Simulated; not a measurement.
Frontier orbitals of CH$_{5}$AlN$_{2}$ (`C=[N][AlH][NH2]`).

The species carries charge 0 and has multiplicity 1. Geometry: relaxed with PBE0-D4/def2-TZVP. It is one conformer, not always the lowest. Basis def2-TZVPP, the Gaussian-basis code of the program.

Orbital energies of one run (eV). Highest occupied ones, from the top: -5.40, -6.39, -7.80, -8.74, -10.19, -11.63, -11.99, -12.19, -15.82, -21.91, -23.70, -71.03, -71.07, -71.22. Empty: -1.58, -0.30, 0.04, 0.94, 1.60, 2.13.

Question: Which functional gave them?
A. BLYP
B. ωB97M-V
C. r2SCAN0
D. B97M-V

Answer: D. HOMO energies: B97M-V -5.40, BLYP -4.95, ωB97M-V -8.65, r2SCAN0 -6.53 eV.

Wall times of runs on this molecule (9 atoms): PBE0-D4/def2-TZVPP single point, 2.9 s; PBE0-D4/def2-TZVP vibrational analysis, 2 min. They ran on 2 threads of Arm Neoverse V1. The hosts were shared, and the program was a development build.
